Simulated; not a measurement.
All-electron atom: Db4+ in [Hg] 5f14 6p5.75 6d1.25 (fractional occupations, a model configuration).

All-electron calculation, scalar-relativistic Kohn-Sham, PBE, spin-polarised, spherical densities, finite nucleus; open shells are filled with parallel spins first (spin-orbit coupling, left out, can overturn this in heavy ions); Fermi nuclear charge, rms radius 5.96 fm (estimated from 0.836 A^(1/3) + 0.57 fm). Program: a radial shooting solver on a logarithmic mesh with Libxc functionals.

Energy parts (hartree):
total: -39444.9271
kinetic: 49646.4191
electron-nucleus: -102687.2261
Hartree: 14198.0016
exchange-correlation: -602.1216

Orbitals (lengths in bohr, moments of r in powers of bohr; <r^-3> diverges for s and p1/2; r(90%) holds 90 % of the orbital's charge):
1s up: occ. 1; eigenvalue (hartree) -5941.251; r(90%) 0.0208; <1/r> 159.7
1s down: occ. 1; eigenvalue (hartree) -5941.251; r(90%) 0.0208; <1/r> 159.7
2s up: occ. 1; eigenvalue (hartree) -1173.775; r(90%) 0.0730; <1/r> 37.73
2s down: occ. 1; eigenvalue (hartree) -1173.773; r(90%) 0.0730; <1/r> 37.73
2p up: occ. 3; eigenvalue (hartree) -920.3394; r(90%) 0.0743; <1/r> 28.72; <r^-3> 85360
2p down: occ. 3; eigenvalue (hartree) -920.3378; r(90%) 0.0743; <1/r> 28.72; <r^-3> 85360
3s up: occ. 1; eigenvalue (hartree) -309.6171; r(90%) 0.177; <1/r> 13.66
3s down: occ. 1; eigenvalue (hartree) -309.6166; r(90%) 0.177; <1/r> 13.66
3p up: occ. 3; eigenvalue (hartree) -241.2500; r(90%) 0.192; <1/r> 11.20; <r^-3> 21840
3p down: occ. 3; eigenvalue (hartree) -241.2494; r(90%) 0.192; <1/r> 11.20; <r^-3> 21840
3d up: occ. 5; eigenvalue (hartree) -193.8226; r(90%) 0.181; <1/r> 10.19; <r^-3> 2102
3d down: occ. 5; eigenvalue (hartree) -193.8216; r(90%) 0.181; <1/r> 10.19; <r^-3> 2102
4s up: occ. 1; eigenvalue (hartree) -85.97897; r(90%) 0.368; <1/r> 5.990
4s down: occ. 1; eigenvalue (hartree) -85.97763; r(90%) 0.368; <1/r> 5.990
4p up: occ. 3; eigenvalue (hartree) -63.78307; r(90%) 0.408; <1/r> 5.039; <r^-3> 6148
4p down: occ. 3; eigenvalue (hartree) -63.78178; r(90%) 0.408; <1/r> 5.039; <r^-3> 6148
4d up: occ. 5; eigenvalue (hartree) -45.70561; r(90%) 0.431; <1/r> 4.531; <r^-3> 552.7
4d down: occ. 5; eigenvalue (hartree) -45.70412; r(90%) 0.431; <1/r> 4.532; <r^-3> 552.7
4f up: occ. 7; eigenvalue (hartree) -28.02854; r(90%) 0.428; <1/r> 4.187; <r^-3> 128.8
4f down: occ. 7; eigenvalue (hartree) -28.02717; r(90%) 0.428; <1/r> 4.187; <r^-3> 128.8
5s up: occ. 1; eigenvalue (hartree) -21.73319; r(90%) 0.725; <1/r> 2.803
5s down: occ. 1; eigenvalue (hartree) -21.73002; r(90%) 0.725; <1/r> 2.803
5p up: occ. 3; eigenvalue (hartree) -14.50502; r(90%) 0.836; <1/r> 2.345; <r^-3> 1656
5p down: occ. 3; eigenvalue (hartree) -14.50243; r(90%) 0.836; <1/r> 2.345; <r^-3> 1656
5d up: occ. 5; eigenvalue (hartree) -8.15537; r(90%) 0.977; <1/r> 1.982; <r^-3> 127.3
5d down: occ. 5; eigenvalue (hartree) -8.15249; r(90%) 0.976; <1/r> 1.983; <r^-3> 127.3
5f up: occ. 7; eigenvalue (hartree) -2.35554; r(90%) 1.39; <1/r> 1.471; <r^-3> 18.13
5f down: occ. 7; eigenvalue (hartree) -2.34526; r(90%) 1.38; <1/r> 1.476; <r^-3> 18.26
6s up: occ. 1; eigenvalue (hartree) -4.57256; r(90%) 1.57; <1/r> 1.211
6s down: occ. 1; eigenvalue (hartree) -4.55247; r(90%) 1.56; <1/r> 1.215
6p up: occ. 3; eigenvalue (hartree) -2.82640; r(90%) 1.98; <1/r> 0.9364; <r^-3> 276.3
6p down: occ. 2.75; eigenvalue (hartree) -2.79124; r(90%) 1.97; <1/r> 0.9413; <r^-3> 280.3
6d up: occ. 1.25; eigenvalue (hartree) -1.43352; r(90%) 2.85; <1/r> 0.6475; <r^-3> 12.46
6d down: occ. 0; eigenvalue (hartree) -1.38842; r(90%) 2.85; <1/r> 0.6481; <r^-3> 12.53
7s up: occ. 0; eigenvalue (hartree) -1.41353; r(90%) 3.51; <1/r> 0.5095
7s down: occ. 0; eigenvalue (hartree) -1.37263; r(90%) 3.50; <1/r> 0.5084
7p up: occ. 0; eigenvalue (hartree) -1.02076; r(90%) 4.39; <1/r> 0.4039; <r^-3> 53.39

The highest occupied level is 6d up at -39.008 eV. The spin density at the nucleus is -51.94 e/bohr^3 (1s -1.44, 2s -1.44, 3s 1.37, 4s 1.23, 5s 1.60, 6s -53.27).

Cost: the run behind this took 0.28 s (wall time) on one thread (processor not recorded).
